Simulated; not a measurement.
C4H11O2Si, charge +1, triplet, geometry from GFN2-xTB of the parent state (a state made from the parent by changing its charge; the spin is typed, not shown lowest); BLYP/3-21G.

Here is a job for the program.
Input:
```yaml
crystal:
  periodic: [false, false, false]
  atoms:
    - {symbol: C, position_ang: [-3.19521587, -0.60494628, 0.66466912]}
    - {symbol: C, position_ang: [-2.26550073, 0.58717665, 0.62155420]}
    - {symbol: O, position_ang: [-0.93304060, 0.22648913, 0.25259451]}
    - {symbol: Si, position_ang: [0.06421976, -0.90132137, -0.14547368]}
    - {symbol: O, position_ang: [1.55503957, -0.61838436, -0.46308769]}
    - {symbol: C, position_ang: [2.64157118, 0.29690066, -0.59229645]}
    - {symbol: C, position_ang: [2.24103165, 1.71853215, -0.26381284]}
    - {symbol: H, position_ang: [-4.18921484, -0.27219924, 0.94951806]}
    - {symbol: H, position_ang: [-3.25926711, -1.07943908, -0.31181953]}
    - {symbol: H, position_ang: [-2.85456317, -1.33328479, 1.39696161]}
    - {symbol: H, position_ang: [-2.59858480, 1.32259863, -0.11537992]}
    - {symbol: H, position_ang: [-2.19279279, 1.06831552, 1.60037203]}
    - {symbol: H, position_ang: [-0.17673049, -2.30491481, -0.28565975]}
    - {symbol: H, position_ang: [2.99203041, 0.21099676, -1.62427346]}
    - {symbol: H, position_ang: [3.42358176, -0.06176726, 0.08221631]}
    - {symbol: H, position_ang: [3.10439330, 2.36799559, -0.37555775]}
    - {symbol: H, position_ang: [1.45964718, 2.06115765, -0.93754495]}
    - {symbol: H, position_ang: [1.88511500, 1.78822288, 0.76105998]}
basis:
  gaussian:
    orbitals: 3-21G.json
hamiltonian:
  xc: blyp
total_charge: 1
magnetization: {spin_polarized: false, initial_magnetization: 2}
```
The basis file holds 3-21G in the JSON format of the Basis Set Exchange.

Q: Predict the main parts of the log of this run.

A: 
```
Functional definition: BLYP
1205 factors; their error is unknown
mean field evaluation 1: about -16178.5689 eV, gradient 9.6e1 eV
mean field evaluation 2: about -16131.9673 eV, gradient 1.6e2 eV
mean field evaluation 4: about -16196.4741 eV, gradient 1.4e1 eV
mean field evaluation 8: about -16196.9980 eV, gradient 6.0e-1 eV
mean field evaluation 16: about -16196.8625 eV, gradient 2.6e-2 eV
mean field evaluation 32: about -16196.8626 eV, gradient 1.4e-5 eV
mean field evaluation 64: about -16195.6221 eV, gradient 1.7e-1 eV
mean field evaluation 96: about -16196.7423 eV, gradient 1.2e0 eV
a density is far from that of the atoms, so the factors are made again for it
1130 factors; integrals over basis functions are off by at most 6.9e-5 eV
mean field -16196.86024272 eV, -595.2236352939 hartree, gradient 2.8e-5 eV, S^2 2.000000; 0 other end points of the search recorded, 0 dependent functions left out
reference -16196.86066424 eV, -595.2236507843 hartree; 33, 31 occupied and 56, 58 virtual orbitals, 1130 factors
Total energy: -16196.86066424 eV, -595.2236507843 hartree
```
